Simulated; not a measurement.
Someone proposes this structure and relaxes it. Cu2F2, start arrangement: linear.

```xyz
4

Cu     0.0000     0.0000    -1.3200
Cu     0.0000     0.0000     1.3200
F      0.0000     0.0000    -3.2100
F      0.0000     0.0000     3.2100
```
Charge 0, spin multiplicity 1.

Level of theory: B3LYP (VWN5)-D3(BJ)/def2-TZVP, restricted as run.

After 31 energy evaluations the energy has fallen by 57.9 kcal/mol and the atoms rearrange to a network that is planar, 4 bonds (2 Cu with 2 neighbours, 2 F with 2 neighbours). Against the start: No longer counted as bonds: Cu1–Cu2 (2.64 → 2.52 Å). Newly counted as bonds: Cu1–F4 (4.53 → 1.99 Å), Cu2–F3 (4.53 → 1.99 Å). The end point (D2h): minimum.

Final geometry:
```xyz
4

Cu    -0.1315    -1.0226    -0.7229
Cu     0.1315     1.0225     0.7229
F      0.1127     0.8757    -1.2591
F     -0.1126    -0.8756     1.2592
```

The run left the line of its start without a push: numerical noise or an electronic solution of lower symmetry bent it. Bonds are judged by distance (1.2 times the sum of covalent radii, 1.32 for bridging hydrogen, 1.5 where pieces are held stiffly; atoms across a flat four-ring of two O, N, S or halogen bridges, and doubly bridged s-block atoms, are not joined).
